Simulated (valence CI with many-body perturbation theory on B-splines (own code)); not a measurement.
# Sg⁹³⁺: calculated level list

Method: configuration interaction combined with many-body perturbation theory (CI+MBPT): three valence electrons over a frozen Dirac-Fock core [Ne], a basis of 11 s, 11 p, 10 d, 8 f, 5 g, 2 h functions for each j, with the one-electron correlation potential Σ1, the two-electron term Σ2, the three-electron term Σ3, Breit, model QED; selected CI, second order for the rest, scaled by the run's own slope (own B-spline code, finite nucleus).

The last digits are not significant, and no measured levels were compared; by estimate large intervals hold to a few tenths of a per cent, small ones and those within an open d or f shell to about a per cent.

Levels 46 to 90 of 174, with energies above the lowest level, (3s^2 3p1/2) J=1/2. "Leading %" is the weight of the configuration and term that name the level; weights of strongly mixed levels are sums over their largest components and can fall short, so below about 35 % the name and the second component can differ from the true leading terms, or belong to a minority configuration. In the jj column 3d3/2^4 stands for four electrons in 3d with j = 3/2.

```tsv
No.	Configuration	Term	J	E (× 10³ cm⁻¹)	Leading %	g	Second component	Leading jj
46	3s3p3d	⁴D°	7/2	44372	50	1.265	39 % 3s3p3d ²F°	3s 3p3/2 3d5/2 (99 %)
47	3s3p3d	²D°	3/2	44444	45	1.116	34 % 3s3p3d ²P°	3s 3p3/2 3d5/2 (99 %)
48	3s3p3d	²F°	7/2	44644	70	1.176	17 % 3s3p3d ⁴D°	3s 3p3/2 3d5/2 (100 %)
49	3s3p3d	²P°	1/2	44730	82	0.749	9 % 3s3p3d ⁴D°	3s 3p3/2 3d5/2 (99 %)
50	3s3p3d	²P°	3/2	44879	72	1.281	11 % 3s3p3d ⁴P°	3s 3p3/2 3d5/2 (100 %)
51	3s3p3d	²D°	5/2	44901	61	1.105	22 % 3s3p3d ²F°	3s 3p3/2 3d5/2 (99 %)
52	3p3d²	⁴G°	5/2	45834	50	0.731	38 % 3p3d² ²F°	3p1/2 3d3/2^2 (100 %)
53	3p3d²	²P°	1/2	46432	50	0.620	35 % 3p3d² ⁴D°	3p1/2 3d3/2^2 (100 %)
54	3p3d²	²D°	3/2	46453	43	0.786	31 % 3p3d² ⁴F°	3p1/2 3d3/2^2 (100 %)
55	3p²3d	⁴D	7/2	46725	47	1.276	26 % 3p²3d ⁴F	3p1/2 3p3/2 3d5/2 (92 %)
56	3p²3d	²G	9/2	46766	53	1.148	27 % 3p²3d ⁴F	3p1/2 3p3/2 3d5/2 (80 %)
57	3p²3d	²P	3/2	46864	50	1.299	18 % 3p²3d ⁴P	3p1/2 3p3/2 3d5/2 (89 %)
58	3p²3d	²D	5/2	46884	37	1.107	13 % 3p²3d ²F	3p1/2 3p3/2 3d5/2 (79 %)
59	3s3d²	⁴F	7/2	46968	38	1.162	27 % 3p²3d ²F	3s 3d3/2 3d5/2 (50 %)
60	3p²3d	⁴P	5/2	47072	41	1.254	28 % 3p²3d ²F	3p1/2 3p3/2 3d5/2 (86 %)
61	3s3d²	⁴F	5/2	47158	55	1.105	16 % 3s3d² ⁴P	3s 3d3/2 3d5/2 (92 %)
62	3p²3d	²P	1/2	47167	36	1.241	30 % 3p²3d ²S	3p1/2 3p3/2 3d5/2 (70 %)
63	3s3d²	⁴P	3/2	47247	70	1.459	11 % 3p²3d ²D	3s 3d3/2 3d5/2 (78 %)
64	3p²3d	²D	3/2	47249	32	0.991	12 % 3s3d² ⁴P	3p1/2 3p3/2 3d5/2 (60 %)
65	3s3d²	⁴F	7/2	47263	36	1.073	29 % 3s3d² ²G	3s 3d3/2 3d5/2 (65 %)
66	3s3d²	²G	9/2	47428	60	1.142	21 % 3s3d² ⁴F	3s 3d3/2 3d5/2 (80 %)
67	3s3d²	²G	7/2	47521	50	1.000	21 % 3s3d² ²F	3s 3d3/2 3d5/2 (76 %)
68	3s3d²	²F	5/2	47526	39	1.126	24 % 3s3d² ⁴P	3s 3d3/2 3d5/2 (73 %)
69	3s3d²	²P	3/2	47634	35	1.077	17 % 3s3d² ²D	3s 3d3/2 3d5/2 (71 %)
70	3s3d²	²P	1/2	47742	45	1.253	24 % 3s3d² ⁴P	3s 3d3/2 3d5/2 (69 %)
71	3p3d²	⁴G°	7/2	49422	52	0.988	17 % 3p3d² ²G°	3p1/2 3d3/2 3d5/2 (100 %)
72	3p3d²	²D°	5/2	49461	24	1.035	23 % 3p3d² ⁴F°	3p1/2 3d3/2 3d5/2 (100 %)
73	3p3d²	⁴D°	3/2	49547	41	1.126	19 % 3p3d² ²D°	3p1/2 3d3/2 3d5/2 (100 %)
74	3p3d²	⁴P°	1/2	49595	50	1.757	28 % 3p3d² ⁴D°	3p1/2 3d3/2 3d5/2 (100 %)
75	3p3d²	²H°	9/2	49598	57	0.982	31 % 3p3d² ²G°	3p1/2 3d3/2 3d5/2 (100 %)
76	3p3d²	²D°	5/2	49960	28	1.119	17 % 3p3d² ⁴D°	3p1/2 3d3/2 3d5/2 (100 %)
77	3p3d²	²F°	7/2	50025	50	1.075	29 % 3p3d² ²G°	3p1/2 3d3/2 3d5/2 (100 %)
78	3p3d²	²P°	3/2	50105	34	1.312	23 % 3p3d² ⁴D°	3p1/2 3d3/2 3d5/2 (100 %)
79	3s3d²	⁴F	9/2	50550	76	1.249	24 % 3s3d² ²G	3s 3d5/2^2 (100 %)
80	3s3d²	²D	5/2	50756	49	1.319	43 % 3s3d² ⁴P	3s 3d5/2^2 (100 %)
81	3s3d²	²F	7/2	50862	63	1.081	20 % 3s3d² ²G	3s 3d5/2^2 (99 %)
82	3s3d²	²D	3/2	50936	44	1.042	43 % 3s3d² ²P	3s 3d5/2^2 (99 %)
83	3s3d²	²S	1/2	51167	62	1.908	22 % 3s3d² ⁴P	3s 3d5/2^2 (99 %)
84	3p3d²	⁴D°	7/2	53143	41	1.226	28 % 3p3d² ²F°	3p1/2 3d5/2^2 (100 %)
85	3p3d²	²G°	9/2	53219	38	1.106	25 % 3p3d² ⁴G°	3p1/2 3d5/2^2 (100 %)
86	3p3d²	²P°	3/2	53300	30	1.290	24 % 3p3d² ²D°	3p1/2 3d5/2^2 (100 %)
87	3p3d²	²F°	5/2	53342	39	1.065	29 % 3p3d² ²D°	3p1/2 3d5/2^2 (100 %)
88	3p3d²	²P°	1/2	53663	70	0.620	21 % 3p3d² ⁴D°	3p1/2 3d5/2^2 (100 %)
89	3p³	²P°	3/2	58992	50	1.298	28 % 3p³ ²D°	3p3/2^3 (100 %)
90	3p²3d	²D	3/2	61465	30	1.150	27 % 3p²3d ⁴P	3p3/2^2 3d3/2 (100 %)
```

Where two levels of one J and parity lie close, their mixing, g and order are uncertain.

The calculation behind this needed 55 s on one thread of Intel Xeon 6975P-C (Granite Rapids). The host was shared with other jobs, which can slow a run.
